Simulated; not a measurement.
Reactions of C3H6BFSi, SMILES `C#C[SiH2]B(C)F`.

Computed with an electronic-structure code on PBE0-D4/def2-TZVP structures; ΔE is electronic, products minus reactants. CCSD(T)/CBS adds triple-zeta CCSD(T) − MP2 to the extrapolated MP2 energy (def2 sets, frozen cores). This one scheme is used for every species, atoms too. Functionals use def2-TZVPP. Open shells (•) are unrestricted, without spin–orbit coupling. Spin–orbit coupling would lower the free atoms: a little for B, C, F, Si. Bonds to Ga, Ge are less sure, by a few kJ/mol each and by 10 to 20 or more in all where they break to atoms, as the def2 sets lack core-valence functions. Scalar relativity is left out up to krypton. Each species was taken in one conformer, which may not be the lowest.

```json
{"reaction": "`C#C[SiH2]B(C)F` + `[SiH3]S` → `C#C[SiH2]S[SiH3]` + `CBF`", "PBE0-D4 (kJ/mol)": "-86", "r2SCAN-D4 (kJ/mol)": "-88"}
{"reaction": "`C#C[SiH2]B(C)F` + `C=N` → `C=NB(C)F` + `C#C[SiH3]`", "PBE0-D4 (kJ/mol)": "-105", "r2SCAN-D4 (kJ/mol)": "-111"}
{"reaction": "`C#C[SiH2]B(C)F` + `C[SiH2][SiH2]O` → `C#C[SiH2][SiH2]C` + `CB(F)[SiH2]O`", "PBE0-D4 (kJ/mol)": "-1", "r2SCAN-D4 (kJ/mol)": "0"}
{"reaction": "`C#C[SiH2]B(C)F` + `O[SiH2]F` → `C#CO[SiH2]F` + `CB(F)[SiH3]`", "PBE0-D4 (kJ/mol)": "130", "r2SCAN-D4 (kJ/mol)": "134"}
{"reaction": "`C#C[SiH2]B(C)F` + H₂O → `CB(F)[SiH2]O` + `C#C`", "PBE0-D4 (kJ/mol)": "-32", "r2SCAN-D4 (kJ/mol)": "-37"}
{"reaction": "`C#C[SiH2]B(C)F` + `BO` → `BB(C)F` + `C#C[SiH2]O`", "PBE0-D4 (kJ/mol)": "62", "r2SCAN-D4 (kJ/mol)": "57"}
{"reaction": "`C#C[SiH2]B(C)F` + `[GaH2][GeH3]` → `C[B](F)[GeH3]` + `C#C[SiH2][GaH2]`", "PBE0-D4 (kJ/mol)": "11", "r2SCAN-D4 (kJ/mol)": "11"}
{"reaction": "`C#C[SiH2]B(C)F` + `[AlH3]` → `CB(F)[SiH2][AlH2]` + `C#C`", "PBE0-D4 (kJ/mol)": "11", "r2SCAN-D4 (kJ/mol)": "16"}
{"reaction": "`C#C[SiH2]B(C)F` → B• + 3 C• + F• + 6 H• + Si•", "PBE0-D4 (kJ/mol)": "4857", "r2SCAN-D4 (kJ/mol)": "4862"}
{"reaction": "`C#C[SiH2]B(C)F` + `BNC` → `BN(C)B(C)F` + `C#C[SiH3]`", "PBE0-D4 (kJ/mol)": "-105", "r2SCAN-D4 (kJ/mol)": "-110"}
```

Problem. Give the CCSD(T)/CBS values in the same order. (An estimate is asked.)

Solution. Computed: -92, -104, -1, 147, -37, 52, 10, 20, 4827, -116 kJ/mol.

Largest T1 diagnostic: 0.014, for `CB(F)[SiH2][AlH2]`.

Wall-clock times of runs on species here (3 to 14 atoms): PBE0-D4/def2-TZVPP single point (25 runs), 0.2 to 11 s each; r2SCAN-D4/def2-TZVPP single point (25 runs), 0.45 to 18 s each; PBE0-D4/def2-TZVP relaxation (25 runs), 0.8 s to 2.6 min each; PBE0-D4/def2-TZVP vibrational analysis (20 runs), 0.8 s to 4.3 min each; CCSD(T)/def2-TZVPP single point (25 runs), 0.3 s to 19 min each. They ran on 2 to 4 threads of various AMD EPYC, Arm Neoverse and Intel Xeon processors (where recorded). Some hosts were shared with other jobs. The program was a development build.
